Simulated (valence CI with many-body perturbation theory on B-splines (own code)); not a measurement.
The numbers below are computed, except where a source is named.
## No⁸⁰⁺: input, log and results

Method: valence CI with perturbative core correlation (CI+MBPT): four valence electrons over a frozen Dirac-Fock core [Ar], radial functions for each j: 6 s, 6 p, 5 d, 5 f, 1 g, with the one-electron correlation potential Σ1 (screened to all orders), the two-electron term Σ2, the three-electron term Σ3, model QED; selected single and double excitations, second order for the rest, scaled by the run's own slope (own B-spline code, finite nucleus).

Command, and the settings that its task file holds:

```sh
python run_cv.py task.json out
```

```
atom No  Z=102  mass_number=259  rms_radius_fm=5.8989
core [Ar]
valence 3d4
avg = 1
basis = S
breit = 0
cap = 1500
capref = 1200
cscale = 1
de = 0.0
dress = 0
eps = 2e-08
extrap = 1
h = 0.27
hh = 1
l2 = 3
lcore = 6
maxit = 60
n2 = 5
natural = 1
nlev = 21
nno = [3, 3, 3, 3, 1]
nroot = 26
nsp = [3, 3, 2, 2, 0]
pt2 = 1
qed = 1
rpa = 1
s1 = 1
s2 = 1
s3 = 1
screen = 1
tol = 2e-05
whole = 1
```

It took 12 s on 1 thread of Arm Neoverse V2, with other jobs on the host.

Log. The first blocks belong to the next ion, which gives the ionisation energy. Fields: 2J, parity (1 odd), roots, reference size, generating configurations, candidates as configurations/state functions, variational space P, stored matrix elements, Davidson steps; e2 is the range of second-order energies in hartree. The first line gives the box (bohr), its intervals, the orbitals and the steps of their self-consistent field. Window is the range of levels sought, series limit the energy at which the first omitted orbital would enter, core excitation an estimate of the first excitation out of the core, left out the lowest levels not solved, and shifts from estimates the range by which levels moved from their first estimate, all in cm⁻¹.

```
rmax 1.4 intervals 54 orbitals 40 references ['3d4', '3d3 4s', '3d3 4p'] scf 2 t 0.6
2J=3 par=0 roots 2 ref 27 generators 2 cand 795/1922 P 61/149 nnz 0 it 0
2J=3 par=0 roots 2 ref 27 generators 3 cand 750/1800 P 312/749 nnz 0 it 0
   second order: generators 4 cand 499/1200 e2 -0.00038 -0.00017
reference levels 556, estimated 5, window 2832910 1/cm; series limit 59594354, core excitation 3772252
2J=0 par=0 roots 1 ref 17 generators 2 cand 1145/2051 P 235/300 nnz 0 it 0
2J=0 par=0 roots 1 ref 17 generators 2 cand 923/1768 P 474/761 nnz 0 it 0
   second order: generators 2 cand 684/1307 e2 -0.00000 -0.00000
2J=2 par=0 roots 1 ref 36 generators 1 cand 797/3807 P 67/292 nnz 0 it 0
2J=2 par=0 roots 1 ref 36 generators 3 cand 1135/5114 P 337/1496 nnz 0 it 5
   second order: generators 3 cand 865/3910 e2 -0.00050 -0.00050
2J=8 par=0 roots 1 ref 42 generators 1 cand 767/5133 P 54/300 nnz 0 it 0
2J=8 par=0 roots 1 ref 42 generators 3 cand 1129/7282 P 281/1490 nnz 0 it 5
   second order: generators 3 cand 902/6092 e2 -0.00127 -0.00127
2J=4 par=0 roots 1 ref 51 generators 2 cand 1218/7716 P 54/287 nnz 0 it 0
2J=4 par=0 roots 1 ref 51 generators 3 cand 1180/7480 P 272/1495 nnz 0 it 5
   second order: generators 3 cand 962/6272 e2 -0.00134 -0.00134
2J=6 par=0 roots 1 ref 49 generators 2 cand 1190/8209 P 50/283 nnz 0 it 0
2J=6 par=0 roots 1 ref 49 generators 3 cand 1154/7975 P 254/1498 nnz 0 it 5
   second order: generators 3 cand 950/6760 e2 -0.00143 -0.00143
left out: unestimated 5263566, estimated none, shifts from estimates -186 to 38
operators 0.9
```

The Davidson iterations converged.

The last digits are not significant, and no measured levels were compared; by estimate large intervals hold to a few tenths of a per cent, small ones and those within an open d or f shell to about a per cent. Among the levels kept, up to 330 cm⁻¹ of a level comes from second order outside the variational space, and about a tenth of that is noise between levels of different J, which matters for small intervals. Only levels of the ground parity were solved; by the run's estimate the other parity begins above the list, which can be wrong where configurations are misplaced.

```
Valence energy                            : -1695.717 hartree
Ionisation energy                         : 11218 eV (NIST: 11200 ± 150 eV (theoretical))
Reference configurations for the orbitals : 3d4, 3d3 4s, 3d3 4p
Radial orbitals                           : 40
Box radius                                : 1.415 bohr
Largest variational space                 : 1498
Lowest levels                             : (3d3/2^4) J=0 0, (3d3/2^3 3d5/2) J=1 2586000, (3d3/2^3 3d5/2) J=4 2747500, (3d3/2^3 3d5/2) J=2 2796600, (3d3/2^3 3d5/2) J=3 2832800 cm⁻¹
```

Levels are named by their leading jj configuration (3d3/2^4 stands for four electrons in 3d with j = 3/2), which in mixed levels can hold well under half, so a name can repeat and another be missing.
